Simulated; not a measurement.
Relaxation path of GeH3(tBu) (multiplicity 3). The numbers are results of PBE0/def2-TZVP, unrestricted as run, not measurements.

```xyz
17

Ge     0.6839     1.6541     0.2007
C     -0.0549    -0.1528    -0.0281
C     -0.2146    -0.7723     1.4084
C      0.8776    -1.0113    -0.8531
C     -1.4375    -0.0074    -0.6748
H      1.9679     1.7059     1.0338
H      1.1012     2.3074    -1.0947
H     -0.2150     2.6290     0.8251
H     -0.6676    -1.7594     1.2494
H      0.7380    -0.8175     1.8531
H     -0.9279    -0.1553     1.9533
H      1.8459    -1.0736    -0.4005
H      1.0310    -0.5611    -1.8650
H      0.4580    -2.0106    -1.0296
H     -1.2900     0.4126    -1.6724
H     -2.0430     0.6138    -0.1208
H     -1.8533    -1.0014    -0.7847
```
Charge 0, spin multiplicity 3.

Energy above the end point at the optimiser's evaluations (trial steps that it rejected included):

```
evaluation | kcal/mol
        1 | ############################## 101.40
        2 | ################# 58.59
        3 | ######### 32.02
        4 | ###### 18.96
        5 | ### 9.62
        6 | # 3.72
        7 |  1.37
        8 |  1.29
        9 |  0.17
       10 |  0.12
       11 |  0.05
       12 |  0.01
       13 |  0.00
       14 |  0.00
       15 |  0.00
       16 |  0.00
```

Distances along the way (Å):

```csv
evaluation,H7–H13,Ge1–C2
1,2.97,1.97
4,2.51,2.73
7,2.72,3.34
10,3.07,3.69
13,3.34,3.93
16,3.39,3.98
```

Outcome: it ends as separated C4H9 + GeH3 (closest contact H7···H13 3.4 Å), SMILES C[C](C)C.[GeH3]; not proven a minimum (small imaginary modes left: 14i, 13i cm⁻¹) (C3). Which piece holds the spin is not read from the run. Distances between the pieces and their soft modes are only loosely converged. At this level the state lies 66.1 kcal/mol above the end found at multiplicity 1. <S²> = 2.01.
